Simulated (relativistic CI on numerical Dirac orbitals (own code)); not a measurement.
**Line list: Forbidden lines, W³⁺**

Calculated at this level of theory: Dirac-Coulomb-Breit CI, KLI orbitals optimised for each configuration, a model potential for QED, valence Slater integrals scaled by 0.85, P86 correlation estimate, and configurations built on the next ion tied to the tabulated ionisation energy (semi-empirical) (own radial code, finite nucleus).

CI space (outside the closed core [Kr] 4d10 5s2): 4f¹⁴5p⁶5d³, 4f¹⁴5p⁶5d²6s, 4f¹⁴5p⁶5d²6p, 4f¹⁴5p⁶5d²6d, 4f¹⁴5p⁶5d²7s, 4f¹⁴5p⁶5d²5f, 4f¹⁴5p⁶5d²6f, 4f¹⁴5p⁶5d6s², 4f¹⁴5p⁶5d6s6p, 4f¹⁴5p⁶5d²5g, 4f¹⁴5p⁶5d5f², 4f¹⁴5p⁶5d²7p, 4f¹⁴5p⁶5d6p², 4f¹⁴5p⁵5d⁴, 4f¹⁴5p⁶5d²7d, 4f¹⁴5p⁶5d6s7s, 4f¹⁴5p⁶5d5g², 4f¹⁴5p⁶5d5f6s, 4f¹⁴5p⁶5d²7f, 4f¹³5p⁶5d⁴, 4f¹²5p⁶5d⁵, 4f¹⁴5p⁶5d5g6s, 4f¹⁴5p⁶5d6p7s, 4f¹⁴5p⁶5d5f6p. Levels of other configurations are missing.

| λ computed (Å) | λ measured (Å) | Miss (%) | Lower | Upper | Type | A (s⁻¹) | E lower (cm⁻¹) | E upper (cm⁻¹) |
| --- | --- | --- | --- | --- | --- | --- | --- | --- |
| 2341.7 | 2310.2 | -1.3 † | 4f¹⁴5p⁶5d³ ⁴F3/2 [1] | 4f¹⁴5p⁶5d³ ²D5/2 [20] | E2 | 1.39e+01 | 0.0 | 42704.3 |
| 2354.4 | 2849.5 | +21.0 † | 4f¹⁴5p⁶5d³ ⁴F3/2 [1] | 4f¹⁴5p⁶5d²6s ⁴F5/2 [19] | E2 | 2.82e+01 | 0.0 | 42473.6 |
| 2472.4 | 3058.8 | +23.7 | 4f¹⁴5p⁶5d³ ⁴F3/2 [1] | 4f¹⁴5p⁶5d²6s ⁴F3/2 [18] | E2 | 4.52e+01 | 0.0 | 40446.1 |
| 2517.8 | 2515.8 | -0.1 † | 4f¹⁴5p⁶5d³ ⁴F5/2 [2] | 4f¹⁴5p⁶5d³ ²D5/2 [20] | E2 | 8.25e+00 | 2987.8 | 42704.3 |
| 2532.6 | 3168.9 | +25.1 † | 4f¹⁴5p⁶5d³ ⁴F5/2 [2] | 4f¹⁴5p⁶5d²6s ⁴F5/2 [19] | E2 | 1.50e+01 | 2987.8 | 42473.6 |
| 2669.6 | 3430.0 | +28.5 | 4f¹⁴5p⁶5d³ ⁴F5/2 [2] | 4f¹⁴5p⁶5d²6s ⁴F3/2 [18] | E2 | 3.20e+01 | 2987.8 | 40446.1 |
| 2716.5 | 2736.6 | +0.7 † | 4f¹⁴5p⁶5d³ ⁴F7/2 [3] | 4f¹⁴5p⁶5d³ ²D5/2 [20] | E2 | 8.87e+00 | 5892.4 | 42704.3 |
| 2733.6 | 3527.4 | +29.0 † | 4f¹⁴5p⁶5d³ ⁴F7/2 [3] | 4f¹⁴5p⁶5d²6s ⁴F5/2 [19] | E2 | 1.52e+01 | 5892.4 | 42473.6 |
| 2894.0 | 3853.9 | +33.2 | 4f¹⁴5p⁶5d³ ⁴F7/2 [3] | 4f¹⁴5p⁶5d²6s ⁴F3/2 [18] | E2 | 4.16e+00 | 5892.4 | 40446.1 |
| 2932.5 | 3870.4 | +32.0 † | 4f¹⁴5p⁶5d³ ⁴F9/2 [4] | 4f¹⁴5p⁶5d²6s ⁴F5/2 [19] | E2 | 5.83e+00 | 8373.2 | 42473.6 |
| 3542.5 | 30692.8 | +766.4 † | 4f¹⁴5p⁶5d³ ²G7/2 [7] | 4f¹⁴5p⁶5d³ ²D3/2 [21] | E2 | 6.07e+00 | 14740.4 | 42968.8 |
| 3551.0 | 3579.4 | +0.8 | 4f¹⁴5p⁶5d³ ⁴F3/2 [1] | 4f¹⁴5p⁶5d³ ²F5/2 [16] | M1 | 1.62e+00 | 0.0 | 28160.8 |
| 3821.6 | 3831.9 | +0.3 † | 4f¹⁴5p⁶5d³ ⁴P5/2 [9] | 4f¹⁴5p⁶5d³ ²D5/2 [20] | M1 | 4.88e+00 | 16537.0 | 42704.3 |
| 3855.6 | 5585.4 | +44.9 † | 4f¹⁴5p⁶5d³ ⁴P5/2 [9] | 4f¹⁴5p⁶5d²6s ⁴F5/2 [19] | M1 | 3.15e+00 | 16537.0 | 42473.6 |
| 5022.9 | 5220.4 | +3.9 | 4f¹⁴5p⁶5d³ ⁴F9/2 [4] | 4f¹⁴5p⁶5d³ ²F7/2 [17] | M1 | 2.21e+00 | 8373.2 | 28282.0 |
| 6144.5 | 6241.5 | +1.6 | 4f¹⁴5p⁶5d³ ⁴F7/2 [3] | 4f¹⁴5p⁶5d³ ²D5/2 [13] | M1 | 5.90e+00 | 5892.4 | 22167.1 |
| 6875.9 | 6515.1 | -5.2 † | 4f¹⁴5p⁶5d³ ²F5/2 [16] | 4f¹⁴5p⁶5d³ ²D5/2 [20] | M1 | 3.92e+00 | 28160.8 | 42704.3 |
| 7384.7 | 7603.9 | +3.0 | 4f¹⁴5p⁶5d³ ²G7/2 [7] | 4f¹⁴5p⁶5d³ ²F7/2 [17] | M1 | 1.57e+00 | 14740.4 | 28282.0 |
| 8508.8 | 8529.9 | +0.2 | 4f¹⁴5p⁶5d³ ⁴F5/2 [2] | 4f¹⁴5p⁶5d³ ²G7/2 [7] | M1 | 4.05e+00 | 2987.8 | 14740.4 |
| 11302.0 | 11742.2 | +3.9 | 4f¹⁴5p⁶5d³ ⁴F7/2 [3] | 4f¹⁴5p⁶5d³ ²G7/2 [7] | M1 | 1.90e+00 | 5892.4 | 14740.4 |

Wavelengths are those in vacuum, and terms are leading LS components. Brackets give the number of a level in order of energy, since labels repeat. Lines are ranked by strength, with weight on those to low levels. Left out are lines of configurations that were not tied to measured data; lines across small gaps between configurations; and all lines with a level that could not be paired with a measured one. The table gives the 20 that rank highest among the others. Strong lines can therefore be missing, and weak ones appear. Only the lowest 300 of 3996 levels were kept, so lines to higher ones, which can be the strongest, are missing. Levels whose partners in the same complex of configurations lie outside the list can be far off, and so can their lines. Rates are taken at the computed energies, electric ones in the length gauge. Rates of lines that change the spin multiplicity live on the mixing of terms, and can be off by orders of magnitude.

Some lines that rank lower, and whose computed interval differs from the measured one by 3.5 % or more:

| λ computed (Å) | λ measured (Å) | Miss (%) | Lower | Upper | Type | A (s⁻¹) |
| --- | --- | --- | --- | --- | --- | --- |
| 3494.5 | 4780.2 | +36.8 † | 4f¹⁴5p⁶5d³ ⁴P1/2 [6] | 4f¹⁴5p⁶5d²6s ⁴F3/2 [18] | E2 | 2.70e+00 |
| 4490.7 | 4718.5 | +5.1 | 4f¹⁴5p⁶5d³ ⁴F7/2 [3] | 4f¹⁴5p⁶5d³ ²F5/2 [16] | E2 | 1.61e-01 |
| 5022.9 | 5220.4 | +3.9 | 4f¹⁴5p⁶5d³ ⁴F9/2 [4] | 4f¹⁴5p⁶5d³ ²F7/2 [17] | E2 | 2.53e-01 |
| 7451.3 | 7888.5 | +5.9 | 4f¹⁴5p⁶5d³ ²G7/2 [7] | 4f¹⁴5p⁶5d³ ²F5/2 [16] | E2 | 2.05e-01 |
| 7451.3 | 7888.5 | +5.9 | 4f¹⁴5p⁶5d³ ²G7/2 [7] | 4f¹⁴5p⁶5d³ ²F5/2 [16] | M1 | 9.10e-01 |
| 8603.1 | 9304.3 | +8.2 | 4f¹⁴5p⁶5d³ ⁴P5/2 [9] | 4f¹⁴5p⁶5d³ ²F5/2 [16] | M1 | 6.43e-01 |
| 16525.4 | 15170.3 | -8.2 † | 4f¹⁴5p⁶5d³ ⁴P1/2 [6] | 4f¹⁴5p⁶5d³ ²P1/2 [11] | M1 | 4.13e+00 |
| 33468.9 | 28268.6 | -15.5 | 4f¹⁴5p⁶5d³ ⁴F3/2 [1] | 4f¹⁴5p⁶5d³ ⁴F5/2 [2] | M1 | 1.06e+00 |
| 34429.2 | 31180.4 | -9.4 | 4f¹⁴5p⁶5d³ ⁴F5/2 [2] | 4f¹⁴5p⁶5d³ ⁴F7/2 [3] | M1 | 9.64e-01 |

The measured wavelength is the one that follows from the two measured levels. The miss is the computed interval less the measured one, in per cent of the measured one, so a positive miss means too short a wavelength. All 29 lines shown have both levels paired with measured ones; the size of their miss is 5.9 % in the median and 766.4 % at most. For the 16 without † the median is 5.5 % and the largest 33.2 %. Even a pair in which no doubt was found can be wrongly paired or wrongly tabulated, most likely where its miss stands apart from the others of its configuration. The computed wavelengths are no substitute for measured ones, and since a rate goes as the third or a higher power of the interval, an error in the interval enters the rate several times over.

† marks a line with a level whose pairing or tabulated value may be wrong. The reasons (energies in cm⁻¹) are:
- 4f¹⁴5p⁶5d³ ²D3/2 [21]: the name repeats in the configuration.
- Under 70 % of the computed level belongs to the term named: 4f¹⁴5p⁶5d³ ⁴P1/2 [6] (64 %), 4f¹⁴5p⁶5d³ ²P1/2 [11] (60 %), 4f¹⁴5p⁶5d²6s ⁴F5/2 [19] (59 %), 4f¹⁴5p⁶5d³ ²D5/2 [20] (57 %).

Configurations that consist of the next ion and one excited electron were tied to the ionisation energy of NIST ASD (38.2 ± 0.4 eV, semi-empirical). That energy is itself uncertain by about 3200 cm⁻¹, and the tied configurations share that uncertainty. Levels on excited terms of the next ion carry the error of that term, and the other configurations are not tied. Rates follow the energies as ν³ (E1, M1) or ν⁵ (E2), so rates, branching and lifetimes can be off by large factors. Over the whole run, shown here or not, 43 excited levels up to 115423 cm⁻¹ could be paired with measured ones (the extract of the measured tables used here holds 66 up to that energy). Computed and measured energies differ by 5283 cm⁻¹ on average and 24450 at most. Of these pairs 15 are doubtful; for the other 28 the mean difference is 4739 cm⁻¹ and the largest 7754. Levels without a partner can miss by more.

The 5 pairs that miss most, in cm⁻¹ above the ground level. Purity is the weight of the leading LS term in the computed level. A pair is called doubtful where the pairing or the tabulated value may be wrong.

| Level | Measured | Computed | Miss | Purity (%) | Paired by | Pairing |
| --- | --- | --- | --- | --- | --- | --- |
| 4f¹⁴5p⁶5d³ ²D3/2 | 18519 | 42969 | +24450 | 97 | term and order | doubtful: the name repeats in the configuration |
| 4f¹⁴5p⁶5d²6s ⁴F3/2 | 32692 | 40446 | +7754 | 95 | term | no doubt found |
| 4f¹⁴5p⁶5d²6s ⁴P1/2 | 45517 | 53264 | +7747 | 96 | term | no doubt found |
| 4f¹⁴5p⁶5d6s² ²D3/2 | 87172 | 94673 | +7500 | 93 | term | no doubt found |
| 4f¹⁴5p⁶5d²6p ²G°7/2 | 108872 | 117064 | +8192 | 56 | term and parent | doubtful: the computed level holds only 56 % of that term |

Measured levels: as listed in J. Phys. B 45, 035001 (2012).

LS names give the leading component of a level, which can be under half, so a name can repeat, a term be missing and a line seem to break the LS rules.

Run time: the calculation behind this took 14 s on one thread (processor not recorded).
